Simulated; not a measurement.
Relaxation of a periodic cell of 13 atoms, Sn4PtSe8 (surface 1T-SnSe2 monolayer, adsorbate Pt), to a largest force component of 0.03 eV/Å in at most 60 steps.

Computed with an electronic-structure code, DFT PBE, scalar-relativistic, plane waves, PAW. Settings: cutoff 420 eV, k mesh 2x2x1, gaussian smearing 0.02 eV, no spin polarisation.

```xyz
13
Lattice="7.7400 0.0000 0.0000 -3.8700 6.7030 0.0000 0.0000 0.0000 13.9000" Properties=species:S:1:pos:R:3:forces:R:3
Sn 0.000 0.000 2.450 -0.63 -0.34 -0.10
Se 1.935 1.117 3.900 0.01 0.23 3.76
Se 0.000 2.234 1.000 0.10 -0.05 -1.30
Sn -1.935 3.352 2.450 0.00 -0.01 0.24
Se 0.000 4.469 3.900 -0.08 -0.07 1.40
Se -1.935 5.586 1.000 0.00 0.14 -1.29
Sn 3.870 0.000 2.450 0.63 -0.34 -0.10
Se 5.805 1.117 3.900 0.00 0.10 1.40
Se 3.870 2.234 1.000 -0.10 -0.05 -1.30
Sn 1.935 3.352 2.450 0.00 0.65 -0.09
Se 3.870 4.469 3.900 0.08 -0.07 1.40
Se 1.935 5.586 1.000 0.00 -0.01 -1.36
Pt 1.940 1.301 6.530 -0.01 -0.17 -2.65
```

Task: Where does it end, and by what steps?

Result: The forces met the threshold. The force dipped under the threshold on the way, but the program's further checks kept it going. Limits of this set-up: coarse k mesh, slab without dipole correction, a typed lattice constant that wasn't relaxed here. After 24 steps the energy has fallen by 3.258 eV; Pt13 moved furthest, 2.26 Å. Joined: Se8–Pt13 (4.68 → 2.42 Å), Se11–Pt13 (4.55 → 2.41 Å).

```
step  energy less start (eV)  largest force component (eV/Å)  accepted
   0                  0.0000                           3.759       yes
   1                 -1.4700                           1.633       yes
   2                 -1.5759                           1.076       yes
   3                 -1.5921                           1.444       yes
   4                 -1.6360                           0.055       yes
   5                 -1.6361                           0.048       yes
   6                 -1.6363                           0.014       yes
   7                 -1.6363                           0.020       yes
   8                 -1.6365                           0.008       yes
   9                 -1.6369                           0.021       yes
  10                 -1.6399                           0.148       yes
  11                 -1.6496                           0.244       yes
  12                 -1.6781                           0.236       yes
  13                 -1.7364                           0.235       yes
  14                 -1.8427                           0.413       yes
  15                 -2.0213                           0.618       yes
  16                 -2.2879                           0.806       yes
  17                 -2.6827                           0.758       yes
  18                 -2.8870                           0.788       yes
  19                 -3.0701                           0.486       yes
  20                 -3.2085                           0.182       yes
  21                 -3.1980                           0.732        no
  22                 -3.2552                           0.049       yes
  23                 -3.2575                           0.037       yes
  24                 -3.2579                           0.017       yes
```

```xyz
13
Lattice="7.7400 0.0000 0.0000 -3.8700 6.7030 0.0000 0.0000 0.0000 13.9000" Properties=species:S:1:pos:R:3
Sn -0.150 -0.071 2.375
Se 1.883 1.097 4.290
Se -0.150 2.162 0.890
Sn -2.066 3.292 2.502
Se -0.149 4.397 4.155
Se -2.084 5.516 0.890
Sn 3.722 -0.095 2.501
Se 5.567 1.101 4.285
Se 3.721 2.163 0.930
Sn 1.766 3.290 2.502
Se 3.722 4.288 4.289
Se 1.786 5.514 0.890
Pt 3.723 2.162 5.430
```

Whether the end is a true minimum wasn't checked by a vibrational analysis.

Run time: 3.5 min on 2 threads of Intel(R) Xeon(R) Platinum 8259CL CPU @ 2.50GHz (Skylake/Cascade Lake), on a shared host, peak memory 1.4 GiB.
